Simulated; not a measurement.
The numbers below are computed, except where a source is named.
All-electron atom: At3+ in [Hg] 6p2. Code: a radial shooting solver on a logarithmic mesh with Libxc functionals. Model: Dirac Kohn-Sham, PBE, spin-unpolarised, spherical densities, finite nucleus; open shells fill j = l - 1/2 first; Fermi nuclear charge, rms radius 5.5391 fm. Some entries of the table are withheld. Estimate them.

| orbital | occ. | eigenvalue (eV) | <1/r> (bohr^-1) | <r> (bohr) |
|---|---|---|---|---|
| 1s1/2 | 2 | -95700.69 | 107.1 | 0.01529 |
| 2s1/2 | 2 | -17358.50 | 26.67 | 0.06359 |
| 2p1/2 | 2 | -16703.20 | 26.64 | 0.05196 |
| 2p3/2 | 4 | -14103.49 | 20.80 | 0.06126 |
| 3s1/2 | 2 | (1) | 9.767 | 0.1653 |
| 3p1/2 | 2 | (2) | 9.680 | 0.1559 |
| 3p3/2 | 4 | (3) | 8.149 | 0.1728 |
| 3d3/2 | 4 | -2881.944 | 8.051 | 0.1498 |
| 3d5/2 | 6 | -2758.692 | 7.719 | 0.1548 |
| 4s1/2 | 2 | -1024.744 | 4.162 | 0.3632 |
| 4p1/2 | 2 | -893.1897 | 4.054 | 0.3632 |
| 4p3/2 | 4 | -746.8390 | 3.526 | 0.3983 |
| 4d3/2 | 4 | -532.8062 | 3.335 | (4) |
| 4d5/2 | 6 | -505.5091 | 3.218 | (5) |
| 4f5/2 | 6 | -226.6298 | 2.906 | 0.4149 |
| 4f7/2 | 8 | -220.1342 | 2.862 | 0.4207 |
| 5s1/2 | 2 | -214.7642 | 1.770 | 0.7895 |
| 5p1/2 | 2 | (6) | 1.652 | 0.8346 |
| 5p3/2 | 4 | (7) | 1.459 | 0.9199 |
| 5d3/2 | 4 | -70.7487 | 1.202 | 1.096 |
| 5d5/2 | 6 | -66.7983 | 1.159 | 1.131 |
| 6s1/2 | 2 | -46.4128 | 0.7005 | 1.857 |
| 6p1/2 | 2 | -34.7405 | 0.6078 | 2.116 |
| 6p3/2 | 0 | -30.5968 | 0.5439 | 2.334 |
| 7s1/2 | 0 | -17.2718 | (8) | 3.963 |
| 5f5/2 | 0 | (9) | 0.4528 | 2.872 |
| 5f7/2 | 0 | (10) | 0.4446 | 2.913 |

Answer. 
(1) 3s1/2 eigenvalue (eV): -4256.779
(2) 3p1/2 eigenvalue (eV): -3957.875
(3) 3p3/2 eigenvalue (eV): -3371.836
(4) 4d3/2 <r> (bohr): 0.4000
(5) 4d5/2 <r> (bohr): 0.4110
(6) 5p1/2 eigenvalue (eV): -167.7079
(7) 5p3/2 eigenvalue (eV): -137.8810
(8) 7s1/2 <1/r> (bohr^-1): 0.3242
(9) 5f5/2 eigenvalue (eV): -12.8107
(10) 5f7/2 eigenvalue (eV): -12.7063

The run behind this took 0.16 s on one thread of Arm Neoverse V2. The host was shared with other jobs, which can slow a run.
